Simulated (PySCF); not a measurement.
MoOF4, SMILES [O]=[Mo]([F])([F])([F])[F], multiplicity 1.

Geometry: r2SCAN-D4/def2-SVP, a trigonal bipyramid with oxygen on the axis (C3v). The known gas-phase molecule is a square pyramid with oxygen at the apex (C4v), so the values below belong to another arrangement than the real one. The multiplicity is an assumed one; no other spin state was optimised. The isomer is the one that the SMILES or the coordinates give; other isomers of the formula were not compared. The def2 effective core potentials stand for the cores of Mo; spin–orbit coupling is left out.

Two levels are set side by side: PBE/def2-TZVP (PySCF) and CAM-B3LYP/def2-TZVP (PySCF). Same geometry, gas phase. Differences are taken from unrounded values.

```tsv
quantity	CAM-B3LYP	PBE	PBE minus CAM-B3LYP
orbital gap (eV)	9.40	4.30	-5.10
highest occupied level (eV)	-12.67	-9.15	3.52
lowest empty level (eV)	-3.27	-4.85	-1.58
dipole moment (D)	1.14	0.86	-0.28
mean polarisability (bohr³)	41.5	43.9	2.4
```

Without exact exchange PBE keeps part of each electron's self-repulsion, which lifts occupied levels and narrows the gap. Loosely held outer electrons make PBE densities more polarisable. Differences between two approximate levels are no errors against the true value.

Rough cost on one machine, each run with all the roots and properties that it gave: CAM-B3LYP against PBE within a factor of 2.
